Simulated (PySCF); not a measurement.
PySCF input (CCSD(T)/cc-pVDZ):

```python
from pyscf import gto, scf, mp, cc as ccmod

mol = gto.M(
    atom='''
    C    -1.02295599    0.16202151   -0.18222466
    S     0.50216921   -0.03524627    0.06037744
    H    -1.89697145   -0.40818871    0.12730887
    ''',
    basis='cc-pvdz',
    charge=0,
    spin=1,
    verbose=4,
)

mf = scf.UHF(mol)
mf.conv_tol = 1e-10
mf.max_cycle = 100
mf.kernel()
mo, _, stable, _ = mf.stability(return_status=True)
if not stable:
    mf.kernel(mf.make_rdm1(mo, mf.mo_occ))
mp2 = mp.MP2(mf, frozen=6).run()
cc = ccmod.CCSD(mf, frozen=6)
cc.max_cycle = 100
cc.kernel()
et = cc.ccsd_t()
print(f'E(CCSD(T)) = {cc.e_tot + et:.9f}')
```

End of the output:

```
Extra cycle  E= -435.906137028158  delta_E= -1.71e-12  |g|= 3.78e-07  |ddm|= 8.24e-07
converged SCF energy = -435.906137028158  <S^2> = 0.97100573  2S+1 = 2.2099826
uhf_internal: lowest eigs of H = [0.06795506 0.09235015 0.26827316]
<class 'pyscf.scf.uhf.UHF'> wavefunction is stable in the internal stability analysis

******** <class 'pyscf.mp.ump2.UMP2'> ********
nocc = (np.int64(6), np.int64(5)), nmo = (31, 31)
frozen orbitals 6
E(UMP2) = -436.135070293932  E_corr = -0.228933265774831
E(SCS-UMP2) = -436.128987513658  E_corr = -0.222850485500274
E_corr(same-spin) = -0.0598493462648352
E_corr(oppo-spin) = -0.169083919509996

******** <class 'pyscf.cc.uccsd.UCCSD'> ********
CC2 = 0
CCSD nocc = (np.int64(6), np.int64(5)), nmo = (31, 31)
frozen orbitals 6
max_cycle = 100
direct = 0
conv_tol = 1e-07
conv_tol_normt = 1e-06
diis_space = 6
diis_start_cycle = 0
diis_start_energy_diff = 1e+09
Init t2, MP2 energy = -0.228933270290043
Init E_corr(UCCSD) = -0.228933270290252
cycle = 1  E_corr(UCCSD) = -0.243713812717868  dE = -0.0147805424  norm(t1,t2) = 0.0974647
cycle = 2  E_corr(UCCSD) = -0.253287626377951  dE = -0.00957381366  norm(t1,t2) = 0.0471439
cycle = 3  E_corr(UCCSD) = -0.257392281235866  dE = -0.00410465486  norm(t1,t2) = 0.0381776
cycle = 4  E_corr(UCCSD) = -0.263667532570553  dE = -0.00627525133  norm(t1,t2) = 0.024033
cycle = 5  E_corr(UCCSD) = -0.263188799150473  dE = 0.00047873342  norm(t1,t2) = 0.00948766
cycle = 6  E_corr(UCCSD) = -0.263591681376103  dE = -0.000402882226  norm(t1,t2) = 0.00238454
cycle = 7  E_corr(UCCSD) = -0.263585727765759  dE = 5.95361034e-06  norm(t1,t2) = 0.000915022
cycle = 8  E_corr(UCCSD) = -0.263581528485299  dE = 4.19928046e-06  norm(t1,t2) = 0.000357722
cycle = 9  E_corr(UCCSD) = -0.263581758229846  dE = -2.29744547e-07  norm(t1,t2) = 0.000201567
cycle = 10  E_corr(UCCSD) = -0.26357995717186  dE = 1.80105799e-06  norm(t1,t2) = 8.42985e-05
cycle = 11  E_corr(UCCSD) = -0.263580402075499  dE = -4.44903639e-07  norm(t1,t2) = 3.66433e-05
cycle = 12  E_corr(UCCSD) = -0.263579903744852  dE = 4.98330647e-07  norm(t1,t2) = 1.56901e-05
cycle = 13  E_corr(UCCSD) = -0.263580004645402  dE = -1.0090055e-07  norm(t1,t2) = 8.25874e-06
cycle = 14  E_corr(UCCSD) = -0.263580172706035  dE = -1.68060633e-07  norm(t1,t2) = 3.99934e-06
cycle = 15  E_corr(UCCSD) = -0.263580267315243  dE = -9.46092082e-08  norm(t1,t2) = 1.80933e-06
cycle = 16  E_corr(UCCSD) = -0.263580322386043  dE = -5.50707995e-08  norm(t1,t2) = 6.95593e-07
UCCSD converged
E(UCCSD) = -436.1697173505435  E_corr = -0.2635803223860425
UCCSD(T) correction = -0.0110812223240819
E(CCSD(T)) = -436.180798573
```

The determinant is spin-contaminated: <S^2> is 0.97 against 0.75 for a pure state.
